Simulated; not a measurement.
Cu(AsH3)(vinyl) (C2H6AsCu). Total charge 0; singlet. Geometry PBE0-D4/def2-SVP.

Cartesian coordinates in Å:
```
Cu 0.3121 0.1654 -0.0739
As 0.3925 2.4260 0.4453
H -0.4981 3.4073 -0.2832
H 1.6797 3.2040 0.2890
H 0.0687 2.8971 1.8452
C 0.2495 -1.6892 -0.5041
C -0.8015 -2.5029 -0.3115
H 1.1299 -2.1797 -0.9536
H -1.7478 -2.1571 0.1254
H -0.7849 -3.5709 -0.5785
```

The 6-31G sets use Cartesian d functions.

(1) Estimate the orbital energies around the gap (eV) with HF/6-31G, BLYP-D4/def2-TZVP, r2SCAN-D4/def2-TZVPD, CAM-B3LYP-D4/def2-TZVP, ωB97M-V/def2-TZVP.

Results:

(1) 
```tsv
orbital	HF/6-31G	BLYP-D4/def2-TZVP	r2SCAN-D4/def2-TZVPD	CAM-B3LYP-D4/def2-TZVP	ωB97M-V/def2-TZVP
HOMO−9	-15.05	-9.84	-10.35	-12.93	-13.87
HOMO−8	-13.65	-9.07	-9.54	-12.00	-12.93
HOMO−7	-12.98	-8.29	-8.71	-11.18	-12.08
HOMO−6	-12.00	-6.37	-6.62	-9.67	-10.77
HOMO−5	-11.88	-6.35	-6.62	-9.37	-10.43
HOMO−4	-11.88	-5.91	-6.10	-9.31	-10.40
HOMO−3	-11.64	-5.69	-5.90	-9.30	-10.40
HOMO−2	-10.47	-5.68	-5.89	-9.24	-10.26
HOMO−1	-8.16	-5.13	-5.41	-7.61	-8.55
HOMO	-7.94	-4.84	-4.99	-7.32	-8.23
LUMO	2.02	-1.38	-1.49	0.35	0.93
LUMO+1	2.05	-1.35	-1.43	0.37	1.21
LUMO+2	2.78	-1.18	-0.85	0.40	1.22
LUMO+3	4.32	0.11	0.14	2.27	2.83
LUMO+4	4.33	0.91	0.67	2.41	3.20
LUMO+5	5.33	1.35	0.97	3.15	3.89
```

Cost: 5 timed runs behind this (inputs of 10 atoms) took 0.6 to 9.5 s of wall time each (median 3.4 s), on 4 threads of Arm Neoverse V2. Among them: BLYP-D4/def2-TZVP single point, 2 s; wB97M-V/def2-TZVP single point, 9.5 s. This isn't a like-for-like benchmark. The hosts were shared, so the times are rough. The program was a development build.
